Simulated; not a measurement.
Reactions of `C[Si](F)(P)Cl`.

Gas-phase electronic energies from the program, PBE0-D4/def2-TZVP geometries. CCSD(T)/CBS is the MP2 limit (def2-TZVPP, def2-QZVPP) plus CCSD(T) − MP2 in def2-TZVPP, frozen cores. This one scheme is used for every species, atoms too. For atomizations the MP2-based limit and the directly extrapolated one differ by several kJ/mol either way, and by 10 to 25 for some Ge, Se and Sn compounds, so smaller differences from it don't rank the levels. DFT in def2-TZVPP. No spin–orbit coupling; open shells (•) take unrestricted orbitals. Spin–orbit coupling would lower the free atoms: a little for C, Cl, F, Si. def2 core potentials past Kr. Bonds to Br, I, Zn are less sure, by a few kJ/mol each and by 10 to 20 or more in all where they break to atoms, as the def2 sets lack core-valence functions. Scalar relativity is left out up to krypton. One conformer a species, not always the lowest.

```json
{"reaction": "`C[Si](F)(P)Cl` → C• + Cl• + F• + 5 H• + P• + Si•", "PBE-D4 (kJ/mol)": "3556", "CCSD/CBS(def2) (kJ/mol)": "3472", "B2PLYP (kJ/mol)": "3467", "MP2/CBS(def2) (kJ/mol)": "3570"}
{"reaction": "`C[Si](F)(P)Cl` + `CCO` → `CCO[Si](C)(F)Cl` + PH₃", "PBE-D4 (kJ/mol)": "-85", "CCSD/CBS(def2) (kJ/mol)": "-107", "B2PLYP (kJ/mol)": "-107", "MP2/CBS(def2) (kJ/mol)": "-104"}
{"reaction": "`C[Si](F)(P)Cl` + `CC[O][AlH][F]` → `CCO[Si](C)(F)Cl` + `[F][AlH][PH2]`", "PBE-D4 (kJ/mol)": "-10", "CCSD/CBS(def2) (kJ/mol)": "-16", "B2PLYP (kJ/mol)": "-12", "MP2/CBS(def2) (kJ/mol)": "-12"}
{"reaction": "`C[Si](F)(P)Cl` + CH₄ → `C[Si](C)(F)P` + HCl", "PBE-D4 (kJ/mol)": "107", "CCSD/CBS(def2) (kJ/mol)": "107", "B2PLYP (kJ/mol)": "111", "MP2/CBS(def2) (kJ/mol)": "113"}
{"reaction": "`C[Si](F)(P)Cl` + H–F → `C[Si](F)(F)Cl` + PH₃", "PBE-D4 (kJ/mol)": "-116", "CCSD/CBS(def2) (kJ/mol)": "-138", "B2PLYP (kJ/mol)": "-144", "MP2/CBS(def2) (kJ/mol)": "-129"}
{"reaction": "`C[Si](F)(P)Cl` + HI → `C[Si](F)(Cl)I` + PH₃", "PBE-D4 (kJ/mol)": "-58", "CCSD/CBS(def2) (kJ/mol)": "-67", "B2PLYP (kJ/mol)": "-65", "MP2/CBS(def2) (kJ/mol)": "-76"}
{"reaction": "`C[Si](F)(P)Cl` + `CB(N)Br` → `C[Si](F)(Cl)Br` + `CB(N)P`", "PBE-D4 (kJ/mol)": "1", "CCSD/CBS(def2) (kJ/mol)": "-3", "B2PLYP (kJ/mol)": "-1", "MP2/CBS(def2) (kJ/mol)": "-3"}
{"reaction": "`C[Si](F)(P)Cl` + `[AlH2][O][SiH3]` → `C[Si](F)(Cl)[O][AlH2]` + `[SiH3]P`", "PBE-D4 (kJ/mol)": "-35", "CCSD/CBS(def2) (kJ/mol)": "-37", "B2PLYP (kJ/mol)": "-35", "MP2/CBS(def2) (kJ/mol)": "-33"}
{"reaction": "`C[Si](F)(P)Cl` + `[NH2][ZnH]` → `P[NH][ZnH]` + `C[SiH](F)Cl`", "PBE-D4 (kJ/mol)": "48", "CCSD/CBS(def2) (kJ/mol)": "32", "B2PLYP (kJ/mol)": "30", "MP2/CBS(def2) (kJ/mol)": "37"}
{"reaction": "`C[Si](F)(P)Cl` + H₂ → `C[SiH](F)P` + HCl", "PBE-D4 (kJ/mol)": "95", "CCSD/CBS(def2) (kJ/mol)": "88", "B2PLYP (kJ/mol)": "88", "MP2/CBS(def2) (kJ/mol)": "103"}
```

Q: Give the CCSD(T)/CBS values in the same order. (Estimate.)

A: the program gave: 3522, -104, -15, 107, -132, -67, -2, -37, 36, 93 kJ/mol.

Largest T1 diagnostic: 0.016, for `[NH2][ZnH]`.

Wall times of runs on species here (2 to 15 atoms): PBE-D4/def2-TZVPP single point (24 runs), 0.1 to 3.9 s each on 2 to 4 threads, plus one NVIDIA H100 GPU for one of the runs; PBE0-D4/def2-TZVPP single point (24 runs), 0.05 to 6 s each on 2 to 4 threads, plus one NVIDIA H100 GPU for one of the runs; CCSD(T)/def2-QZVPP single point (7 runs), 0.15 to 16 s each on 2 threads, plus one NVIDIA H100 GPU for one of the runs; PBE0-D4/def2-TZVP relaxation (24 runs), 0.15 s to 4.5 min each on 2 to 4 threads, plus one NVIDIA H100 GPU for one of the runs; CCSD(T)/def2-TZVPP single point (22 runs), 0.1 s to 7.6 min each on 2 to 4 threads, plus one NVIDIA H100 GPU for one of the runs; PBE0-D4/def2-TZVP vibrational analysis (22 runs), 0.15 s to 3.7 min each on 2 to 4 threads. They ran on various AMD EPYC, Arm Neoverse and Intel Xeon processors (where recorded). Some hosts and some GPUs were shared, and the program was a development build.
